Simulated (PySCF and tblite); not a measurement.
Values are calculated unless marked as measured or tabulated.
5 constitutional isomers of C₆H₉ClS:

```tsv
isomer	SMILES
A	[CH3:1][C@@H:2]1[CH2:3][CH2:4][C:5](=[S:6])[C@@H:7]1[Cl:8]
B	[CH3:1][C@@H:2]1[CH2:3][C@H:4]([Cl:5])[CH2:6][C:7]1=[S:8]
C	[CH3:1]/[CH:2]=[C:3](\[Cl:4])[CH2:5][C:6]([CH3:7])=[S:8]
D	[CH2:1]=[CH:2]/[C:3]([CH3:4])=[C:5](\[Cl:6])[S:7][CH3:8]
E	[CH3:1][C:2](=[S:3])[C:4]1([Cl:5])[CH2:6][CH2:7][CH2:8]1
```

Each isomer is a Boltzmann average at 298.15 K over at most 4 conformers: GFN2-xTB geometries, energies PBE0/def2-SVP (IEF-PCM, acetone) (D3(BJ) added where defined), GFN2-xTB thermal terms. Programs: PySCF with density fitting and tblite.

(1) Rank the isomers by free energy at 298.15 K.

The search found a single conformer for at least one isomer; other rotamers may be missing. GFN2-xTB leaves a saturated small ring flat here that puckers in reality.

Results:

(1) 
| isomer | ΔG (kcal/mol) | ΔE, lowest conformer | conformers | largest weight % | rms dipole (D) |
| --- | --- | --- | --- | --- | --- |
| B | 0.0 | 0.0 | 2 | 77 | 2.95 |
| A | 2.9 | 2.5 | 2 | 84 | 4.36 |
| C | 15.3 | 19.4 | 2 | 95 | 4.89 |
| E | 21.0 | 22.5 | 2 | 66 | 2.58 |
| D | 23.4 | 28.3 | 1 | 100 | 1.14 |

ΔG is for one enantiomer.

The calculation behind this (17 atoms in its input) took 5.7 min on one thread of Intel Xeon 6975P-C, with a peak memory of 0.92 GiB. The host was shared with other jobs.
